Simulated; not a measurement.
The numbers below are computed, except where a source is named.
The americium ion Am3+, 92 electrons, occupied as [Rn] 5f5.75 6d0.25 (fractional occupations, a model configuration). Code: a radial shooting solver on a logarithmic mesh with Libxc functionals. Model: Dirac Kohn-Sham, HCTH/407, spin-unpolarised, spherical densities, point nucleus; open shells fill j = l - 1/2 first.

Normalised radial functions P(r) = r R(r) (large component), r in bohr:

```
   r/bohr * 5f5/2 (the largest magnitude, 0.975, reaches the edge; | marks zero)
 0.001141                             *
 0.001329                             *
 0.001547                             *
 0.001801                             *
 0.002096                             *
 0.002441                             *
 0.002841                             *
 0.003308                             *
 0.003851                             *
 0.004519                             *
 0.005261                             *
 0.006124                             *
  0.00713                             *
   0.0083                             *
 0.009662                             *
  0.01125                             *
   0.0131                             *
  0.01524                             *
  0.01789                             *
  0.02083                             *
  0.02425                             *
  0.02823                             *
  0.03286                             *
  0.03825                             *
  0.04453                             |*
  0.05184                             |*
  0.06036                             | *
  0.07083                             |  *
  0.08245                             |   *
  0.09599                             |    *
   0.1117                             |      *
   0.1301                             |        *
   0.1514                             |          *
   0.1763                             |            *
   0.2053                             |             *
   0.2389                             |             *
   0.2804                             |           *
   0.3264                             |       *
     0.38                             |  *
   0.4424                         *   |
    0.515                  *          |
   0.5996           *                 |
    0.698      *                      |
   0.8126   *                         |
    0.946  *                          |
     1.11   *                         |
    1.292      *                      |
    1.505          *                  |
    1.752              *              |
    2.039                  *          |
    2.374                     *       |
    2.763                        *    |
    3.217                          *  |
    3.745                           * |
    4.395                            *|
    5.117                             *
    5.957                             *
    6.934                             *
    8.073                             *
```

5f5/2: eigenvalue -31.380 eV, 1 radial node at r = 0.405 bohr, <r> = 1.21 bohr, 90 % of the charge inside 1.92 bohr.

Time and hardware: the calculation behind this took 0.24 s of wall time on one thread (processor not recorded).
